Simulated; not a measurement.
Consider the ligand exchange at a B–N bond: `BN(C)[SiH2]F` + `FC1N[SiH2]1` → `BN1[SiH2]C1F` + `CN[SiH2]F`.

Computed with an electronic-structure code on PBE0-D4/def2-TZVP structures; ΔE is electronic, products minus reactants. CCSD(T)/CBS is the MP2 limit (def2-TZVPP, def2-QZVPP) plus CCSD(T) − MP2 in def2-TZVPP, frozen cores. Functionals use def2-TZVPP. B3LYP here is the variant with VWN-RPA as its local correlation; programs differ in this. One conformer a species, not always the lowest.

```tsv
level	ΔE (kJ/mol)	difference from CCSD(T)/CBS
PBE-D4	3.9	-1.0
PBE0-D4	3.2	-1.7
B3LYP-D4	0.1	-4.8
B2PLYP	0.7	-4.2
r2SCAN	3.2	-1.7
B3LYP	-1.7	-6.6
CCSD(T)/def2-TZVPP	4.2	-0.7
HF/def2-QZVPP	-7.0	-11.9
HF/CBS(def2)	-7.0	-11.9
CCSD/CBS(def2)	3.2	-1.7
CCSD(T)/CBS	4.9	0
```

Largest T1 diagnostic among the species: 0.014.

In def2-TZVPP, CCSD(T) changes the Hartree–Fock value by +11.5 kJ/mol (the triples alone add +1.7 kJ/mol) and MP2 changes it by +11.9 kJ/mol.

CCSD(T)/CBS has its own doubt, a few kJ/mol and more with outer-core shells, so smaller differences from it don't rank the levels.

Wall times of runs on species here (8 to 12 atoms): PBE-D4/def2-TZVPP single point (4 runs), 2.2 to 3.2 s each on 2 to 4 threads; PBE0-D4/def2-TZVP vibrational analysis (2 runs), 98 s to 3.2 min each on 2 threads. They ran on AMD EPYC 7R13 or Arm Neoverse V1. The hosts were shared, so the times are rough. The program was a development build.
